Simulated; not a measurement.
`C=C=[N][AlH2]` and `C=C=NCS` differ in one atom or group.

PBE0-D4/def2-TZVP geometries, multiplicity 1. Each molecule was computed in one conformer, which needn't be the lowest.

```csv
property,`C=C=[N][AlH2]`
HOMO–LUMO gap (ωB97M-V/def2-TZVPP) / eV,8.55
LUMO energy (PBE/def2-TZVPP) / eV,-2.12
size of the dipole moment (B3LYP/def2-TZVPP) / D,0.23
LUMO energy (ωB97M-V/def2-TZVPP) / eV,0.21
HOMO energy (ωB97M-V/def2-TZVPP) / eV,-8.35
HOMO energy (PBE0/def2-TZVPP) / eV,-6.26
```

Question: What does the change do to each property? (An estimate is asked.)

Answer: the program gave:
```
                                        property  `C=C=NCS`  shift
         HOMO–LUMO gap (ωB97M-V/def2-TZVPP) / eV      10.86   2.31
               LUMO energy (PBE/def2-TZVPP) / eV      -1.42   0.70
size of the dipole moment (B3LYP/def2-TZVPP) / D       1.08   0.85
           LUMO energy (ωB97M-V/def2-TZVPP) / eV       1.79   1.58
           HOMO energy (ωB97M-V/def2-TZVPP) / eV      -9.07  -0.72
              HOMO energy (PBE0/def2-TZVPP) / eV      -6.88  -0.62
```

With PBE0 the HOMO falls by 0.62 eV and the LUMO rises by 1.03 eV, so the gap widens by about 1.65 eV. PBE moves the HOMO by -0.46 eV and ωB97M-V by -0.72 eV. Dipoles are sizes alone; their direction can turn.

B3LYP here is the variant with VWN-RPA as its local correlation; programs differ in this.

Positive LUMOs are unbound, so they and the gaps depend on the basis.

Wall-clock times of runs on species here (8 to 10 atoms): PBE0-D4/def2-TZVPP single point (2 runs), 2.1 to 3.1 s each on 2 to 4 threads; B97M-V/def2-TZVPP single point, 7 s on 2 threads; PBE0-D4/def2-TZVP relaxation (2 runs), 18 to 37 s each on 2 to 4 threads; PBE0-D4/def2-TZVP vibrational analysis, 86 s on 2 threads. They ran on Arm Neoverse V1 or Arm Neoverse V2. The hosts were shared, and the program was a development build.
